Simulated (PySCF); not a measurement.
Someone meant to run HF/6-31G (PySCF) on C2H8GaN (SMILES [CH3][Ga]([CH3])[NH2]), singlet, geometry from GFN2-xTB (such geometries of metal compounds can be far from the true shape).

PySCF was given this input:
```python
from pyscf import gto, scf

mol = gto.M(
    atom='''
Ga
C  1 2.033417
H  2 1.092736 1 110.399014
H  2 1.092097 3 108.407196 1 122.590269
H  2 1.092895 4 108.133259 3 -116.425030
C  1 128.193424 2 2.032350 4 7.613251
H  6 1.092862 1 110.917686 2 -65.822523
H  6 1.092259 7 108.344041 1 121.362411
H  6 1.092715 8 108.517970 7 -116.304090
N  1 1.825643 6 116.267560 8 -6.010967
H  10 1.012123 1 126.022803 6 1.013724
H  10 1.012398 11 108.519260 1 -179.631569
''',
    basis='6-31g',
    verbose=4,
)

mf = scf.RHF(mol)
mf.kernel()
```

It wrote (shortened):

```
cycle= 29 E= -2057.18801701505  delta_E= -0.00463  |g|= 0.565  |ddm|= 0.0247
  HOMO = -0.172856977405258  LUMO = -0.0986130275835291  gap/eV = 2.02028
cycle= 30 E= -2057.21948946189  delta_E= -0.0315  |g|= 0.484  |ddm|= 0.137
  HOMO = -0.181856823945742  LUMO = -0.0427929965076008  gap/eV = 3.78412
cycle= 31 E= -2057.08789602018  delta_E= 0.132  |g|= 0.639  |ddm|= 2.33
  HOMO = -0.175856512231316  LUMO = -0.0518637461092926  gap/eV = 3.37402
cycle= 32 E= -2057.09932556708  delta_E= -0.0114  |g|= 0.617  |ddm|= 0.0513
  HOMO = -0.182219056732905  LUMO = -0.042246167208118  gap/eV = 3.80886
cycle= 33 E= -2057.08767971768  delta_E= 0.0116  |g|= 0.639  |ddm|= 0.0498
  HOMO = -0.176347893175956  LUMO = -0.0518974369653993  gap/eV = 3.38647
cycle= 34 E= -2057.10036035689  delta_E= -0.0127  |g|= 0.615  |ddm|= 0.0518
  HOMO = -0.172730135208025  LUMO = -0.0562790625436955  gap/eV = 3.16880
cycle= 35 E= -2057.10594639589  delta_E= -0.00559  |g|= 0.604  |ddm|= 0.027
  HOMO = -0.172498805687526  LUMO = -0.0579110177467306  gap/eV = 3.11809
cycle= 36 E= -2057.10766881123  delta_E= -0.00172  |g|= 0.601  |ddm|= 0.0334
  HOMO = -0.161094444273185  LUMO = -0.0750597433988278  gap/eV = 2.34112
cycle= 37 E= -2057.12732393832  delta_E= -0.0197  |g|= 0.56  |ddm|= 0.111
  HOMO = -0.212509928117699  LUMO = -0.0726477059679667  gap/eV = 3.80584
cycle= 38 E= -2057.18458124193  delta_E= -0.0573  |g|= 0.576  |ddm|= 2.34
  HOMO = -0.227759243945657  LUMO = -0.0623541424527891  gap/eV = 4.50090
cycle= 39 E= -2057.16877002426  delta_E= 0.0158  |g|= 0.612  |ddm|= 0.0614
  HOMO = -0.198952476712398  LUMO = -0.0630198554393497  gap/eV = 3.69892
cycle= 40 E= -2057.05417038673  delta_E= 0.115  |g|= 0.699  |ddm|= 2.43
  HOMO = -0.184879346257149  LUMO = -0.0385545896412093  gap/eV = 3.98170
cycle= 41 E= -2057.0832895191  delta_E= -0.0291  |g|= 0.647  |ddm|= 0.12
  HOMO = -0.193759432860168  LUMO = -0.0547699978198137  gap/eV = 3.78210
cycle= 42 E= -2057.06200675208  delta_E= 0.0213  |g|= 0.685  |ddm|= 0.113
  HOMO = -0.192753043420316  LUMO = -0.0526751745520491  gap/eV = 3.81171
cycle= 43 E= -2057.0645876517  delta_E= -0.00258  |g|= 0.68  |ddm|= 0.0364
  HOMO = -0.187701706428729  LUMO = -0.0438086111592768  gap/eV = 3.91553
cycle= 44 E= -2057.07523539222  delta_E= -0.0106  |g|= 0.662  |ddm|= 0.0591
  HOMO = -0.186860296567346  LUMO = -0.0421710306475456  gap/eV = 3.93720
cycle= 45 E= -2057.07726367571  delta_E= -0.00203  |g|= 0.658  |ddm|= 0.0656
  HOMO = -0.203679772287337  LUMO = -0.0714103377416073  gap/eV = 3.59923
cycle= 46 E= -2057.04122419826  delta_E= 0.036  |g|= 0.72  |ddm|= 0.15
  HOMO = -0.22618856923233  LUMO = -0.063390590490477  gap/eV = 4.42996
cycle= 47 E= -2057.17027000443  delta_E= -0.129  |g|= 0.607  |ddm|= 2.45
  HOMO = -0.226256985885729  LUMO = -0.063357028304746  gap/eV = 4.43273
cycle= 48 E= -2057.17006144551  delta_E= 0.000209  |g|= 0.607  |ddm|= 0.00187
  HOMO = -0.224205930136115  LUMO = -0.0646847338272485  gap/eV = 4.34079
cycle= 49 E= -2057.17216624842  delta_E= -0.0021  |g|= 0.603  |ddm|= 0.0131
  HOMO = -0.207743732462657  LUMO = -0.0737885658890676  gap/eV = 3.64511
cycle= 50 E= -2057.18871917301  delta_E= -0.0166  |g|= 0.565  |ddm|= 0.0715
SCF not converged.
SCF energy = -2057.18871917301
```

Q: What went wrong, and how is it mended?

A: Distance and angle are swapped in row 6. The run doesn't converge: `SCF not converged.`. Mend: distance first, then angle.
```diff
 H  2 1.092895 4 108.133259 3 -116.425030
-C  1 128.193424 2 2.032350 4 7.613251
+C  1 2.032350 2 128.193424 4 7.613251
 H  6 1.092862 1 110.917686 2 -65.822523
```
The mended run converges to -2057.75168 Eh.
